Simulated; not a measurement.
Species: Tl. Configuration: [Hg] 6p1 (the NIST ground configuration). All-electron calculation, scalar-relativistic Kohn-Sham, PBE, spin-polarised, spherical densities, finite nucleus; open shells are filled with parallel spins first (spin-orbit coupling, left out, can overturn this in heavy ions); Fermi nuclear charge, rms radius 5.4759 fm. Program: a radial shooting solver on a logarithmic mesh with Libxc functionals.

Normalised radial functions P(r) = r R(r), r in bohr:

```
   r/bohr * 5p down (the largest magnitude, 1.1, reaches the edge; | marks zero)
 0.003524                             |*
 0.004853                             |*
  0.00663                             |*
  0.00913                             | *
  0.01247                             |  *
  0.01718                             |    *
  0.02365                             |      *
  0.03232                             |       *
   0.0445                             |      *
   0.0608                             |  *
  0.08372                         *   |
   0.1144                   *         |
   0.1575                    *        |
   0.2152                             |  *
   0.2963                             |              *
   0.4049                             |          *
   0.5575                     *       |
   0.7617   *                         |
    1.049  *                          |
    1.433             *               |
    1.973                       *     |
    2.696                            *|
    3.713                             *
    5.072                             *
    6.985                             *
    9.543                             *
    13.14                             *
```

5p down: eigenvalue -76.051 eV, 3 radial nodes at r = 0.0704, 0.203, 0.495 bohr, <r> = 1.01 bohr, 90 % of the charge inside 1.46 bohr.

The run behind this needed 0.33 s (wall time) on one thread (processor not recorded).
